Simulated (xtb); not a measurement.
H5OSi2, charge +1, singlet, geometry from GFN2-xTB (a state made from the parent by changing its charge); xtb with GFN2-xTB.

A correct input:

The xtb input:
```
$ xtb mol.xyz --gfn 2 --chrg 1 --uhf 0 --json

# file mol.xyz
8

Si     1.59954574    -0.37773229     0.26099248
O      0.11241871    -0.02797009     0.01389976
Si    -1.58822372     0.37549154    -0.25789819
H      2.06198035    -1.64827567    -0.25961381
H      2.38253268     0.59991640     0.98929240
H     -1.45781926     1.76253056    -0.67935355
H     -1.93563878    -0.59521692    -1.28506928
H     -2.10891302     0.13617688     1.08022603
```

It converges to -9.75244 Eh.

Edit:
```diff
-$ xtb mol.xyz --gfn 2 --chrg 1 --uhf 0 --json
+$ xtb mol.xyz --gfn 3 --chrg 1 --uhf 0 --json
```

Q: What happens when this is run?

A: --gfn 3 names no method. The program accepts it and gives the same energy as the correct input, -9.75244 Eh, so here the slip does no harm.

Edit:
```diff
-$ xtb mol.xyz --gfn 2 --chrg 1 --uhf 0 --json
+$ xtb mol.xyz --gfn 2 --chrg 1 --uhf 1 --json
```

Q: Predict the outcome of the edited job.

A: --uhf was given the multiplicity, not the number of unpaired electrons. The program accepts it and gives the same energy as the correct input, -9.75244 Eh, so here the slip does no harm.

Edit:
```diff
-$ xtb mol.xyz --gfn 2 --chrg 1 --uhf 0 --json
+$ xtb mol.xyz --gfn 2 --json
+# file .CHRG
+2
+
```

Q: What happens when this is run?

A: A .CHRG file left from another job sets the charge, as no --chrg was typed. The run ends without an error, but with the wrong result: -9.05037 Eh against -9.75244 Eh for the correct input (440.6 kcal/mol). Signs: gap 4.04 eV in place of 3.20 eV; gradient norm 0.053 Eh/bohr in place of 0.000 Eh/bohr.

Edit:
```diff
 # file mol.xyz
-8
+7
```

Q: What happens when this is run?

A: The first line of the XYZ file counts one atom too few. The run ends without an error, but with the wrong result: -9.18188 Eh against -9.75244 Eh for the correct input (358.0 kcal/mol). Signs: gap 0.85 eV in place of 3.20 eV; gradient norm 0.039 Eh/bohr in place of 0.000 Eh/bohr.
